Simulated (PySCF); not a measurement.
# Bonding in 4-ethylcyclohexanone

Compound: 4-ethylcyclohexanone, C8H14O.
Numbering: `[CH3:1][CH2:2][CH:3]1[CH2:4][CH2:5][C:6](=[O:7])[CH2:8][CH2:9]1` (hydrogens: H10, H11, H12 on C1; H13, H14 on C2; H15 on C3; H16, H17 on C4; H18, H19 on C5; H20, H21 on C8; H22, H23 on C9)

Geometry (GFN2-xTB, Å), atoms numbered from 1 in this order:
```
atom  x, y, z in Å
C1    -2.8615   -0.3758    0.2997
C2    -1.7604   -0.1516   -0.7306
C3    -0.4177    0.2573   -0.1140
C4     0.5728    0.6308   -1.2177
C5     1.9117    1.0887   -0.6367
C6     2.4850    0.0327    0.2785
O7     3.6016   -0.4049    0.1648
C8     1.5225   -0.4207    1.3501
C9     0.1890   -0.8566    0.7383
H10   -2.6460   -1.2367    0.9269
H11   -2.9699    0.4981    0.9385
H12   -3.8105   -0.5540   -0.2007
H13   -1.6229   -1.0607   -1.3205
H14   -2.0785    0.6391   -1.4147
H15   -0.5827    1.1357    0.5216
H16    0.1585    1.4286   -1.8379
H17    0.7393   -0.2365   -1.8606
H18    2.6256    1.3051   -1.4330
H19    1.7599    1.9988   -0.0509
H20    1.3506    0.4197    2.0279
H21    1.9712   -1.2368    1.9191
H22    0.3489   -1.7410    0.1171
H23   -0.4912   -1.1323    1.5449
```

Bond orders from the PBE0/pcSseg-1 density (PySCF). Geometry: GFN2-xTB, one conformer, isolated molecule.

(1) Where do the orders between heavy atoms depart from those drawn in the SMILES?

(2) Set the Mayer orders of the bonds between heavy atoms beside their lengths.

Results:

(1) The largest departure is 0.065, at C1–C2 (drawn single, 1.065).

(2) 
```csv
bond,drawn as,length (Å),Mayer order
C1–C2,single,1.525,1.065
C2–C3,single,1.533,1.022
C3–C4,single,1.529,1.009
C4–C5,single,1.530,1.033
C5–C6,single,1.510,0.980
C6–O7,double,1.205,2.036
C6–C8,single,1.510,0.981
C8–C9,single,1.531,1.036
C9–C3,single,1.528,0.988
```

Bonds between the same two heavy elements. C–C: lowest C5–C6 and C6–C8 (0.980, 1.510 Å), highest C1–C2 (1.065, 1.525 Å); in 11 of the 28 pairs the longer bond (by over 0.003 Å) has the higher order (by 0.02 or more). Bonds named together lie within 0.004.

Task: And the bonds to hydrogen?

Result: C–H: 0.93 to 0.97 (14 bonds).

Task: Sum the orders of all bonds at each heavy atom with more than one neighbour and set the sums beside the valence in the SMILES.

Result: C1 3.958 (drawn 4), C2 3.986 (drawn 4), C3 3.954 (drawn 4), C4 3.931 (drawn 4), C5 3.880 (drawn 4), C6 3.997 (drawn 4), C8 3.884 (drawn 4), C9 3.909 (drawn 4). Orders between atoms that aren't bonded are not in these sums.

Mayer orders depend on the basis set.

These values come from a run that also computed NMR shieldings. The run took 1.7 min of wall time on an x86-64 server with one thread, no GPU (shared host).
